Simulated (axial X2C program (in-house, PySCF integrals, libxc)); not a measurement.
Photoelectron levels of DsN⁻ by EOM-IP-CCSD

Computed with an in-house all-electron X2C program for linear molecules (integrals from PySCF): two-component X2C with atomic mean-field Coulomb and Gaunt terms, Gaussian nuclei, basis Ds dyall-acv3z, N dyall-av3z with contracted cores.

R = 1.641 Å (0.960 times 1.709 Å, the PBE0 minimum at charge -1 for the lowest determinant).

Vertical detachment energies of DsN⁻ to the states of DsN:

```
Ω of DsN  vertical detachment energy (eV)  above lowest (cm⁻¹)                  ionised spinor  one-hole weight
     1/2                            2.138                    0  29% Ds pπ, 22% N pπ, 19% Ds dπ             0.94
     5/2                            3.271                 9138                       96% Ds dδ             0.93
```

This point took 56 s on 1 thread of Arm Neoverse V1 (shared host).

Reference electrons by ω block (each with its −ω partner): 1/2: 32, 3/2: 17, 5/2: 8, 7/2: 2. 16 electrons of DsN⁻ correlated (inner shells frozen), 94 natural virtual spinors (a truncated set); levels can be off by some tenths of an eV. Roots sought by Ω: (1/2: 4, 3/2: 3, 5/2: 1); the list ends where they run out and leaves out roots under 60 % one-particle weight. The solver can skip a root, and states that need a further excitation, which the method places far too high, are missing though they may lie low or lowest. T1 of the reference 0.027 (Lee–Taylor). Number of frozen shells: Ds 6 s, 5 p, 3 d, 2 f; N 1 s. Large amplitudes in the reference (orbital relaxation or multireference character) lower the reliability.
